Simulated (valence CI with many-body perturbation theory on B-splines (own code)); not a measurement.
**Sensitivity of CI+MBPT for At³⁺**

Computed by valence CI with perturbative core correlation (CI+MBPT): four valence electrons over a frozen Dirac-Fock core [Xe] 4f14 5d10, a basis of 6 s, 6 p, 5 d, 3 f, 1 g functions for each j, with the one-electron correlation potential Σ1, the two-electron term Σ2, the three-electron term Σ3, Breit, model QED; selected CI, second order for the rest, scaled by the run's own slope (own B-spline code, finite nucleus).

No measured levels were compared; by estimate levels hold to about 250 cm⁻¹ or 0.2 % of their energy and the worst to 1 %, as in measured heavy ions of charge 2 to 7; those with d or f electrons hold less well.

The reference run has the lowest level (6s^2 6p1/2^2) J=0 and an ionisation energy of 39.7900 eV. Its largest variational space holds 10000 state functions.

Levels are named by their leading jj configuration (3d3/2^4 stands for four electrons in 3d with j = 3/2), which in mixed levels can hold well under half, so a name can repeat and another be missing. Letters in brackets count levels of one name in rising energy.

Changed runs:
A. screening of Σ1 on → off
B. correlating orbitals by l 3 3 3 2 1 → 5 4 1 3 2; scale of Σ1 1 → 0; scale of Σ2 1 → 0; three-electron term on → off
C. highest l with Σ1, explicit Σ2 and valence Breit (higher l get mean screening factors) 3 → 2
D. correlating orbitals by l 3 3 3 2 1 → 2 2 1 1 0; natural orbitals for correlation on → off (bad on purpose)

Excitation energies of the reference run in cm⁻¹, and shifts in cm⁻¹:

```
                     Level  Reference        A        B        C        D
    (6s^2 6p1/2 6p3/2) J=1      26708     +580    -2604      -79     -346
    (6s^2 6p1/2 6p3/2) J=2      31673     +617    -2505      +98      +16
        (6s^2 6p3/2^2) J=2      62816    +1230    -5056      +59     -148
        (6s^2 6p3/2^2) J=0      75828    +1294    -4459     +124     +636
    (6s 6p1/2^2 6p3/2) J=2     113925    +1991    -9444     -158    -1356
    (6s 6p1/2^2 6p3/2) J=1     129081    +2103    -8090      +22     -224
(6s 6p1/2 6p3/2^2) J=2 [a]     137732    +2389   -10585      -86     -996
    (6s^2 6p1/2 6d3/2) J=2     138781    +2265    -8638     +118     -345
    (6s^2 6p1/2 6d5/2) J=3     144084    +2379    -9760      +62     -449
       (6s^2 6p1/2 7s) J=0     145574    +2062    -6303     -135     -328
       (6s^2 6p1/2 7s) J=1     146310    +2063    -6163     -137     -299
    (6s^2 6p1/2 6d3/2) J=1     153311    +2188    -4331     +306     +284
    Ionisation energy (eV)    39.7900  +0.3422  -1.0261  -0.0225  -0.1107
```

Run times: 5 timed runs behind this took 2.2 to 2.8 min of wall time each (median 2.7 min), on one thread of Arm Neoverse N1. The hosts were shared with other jobs.
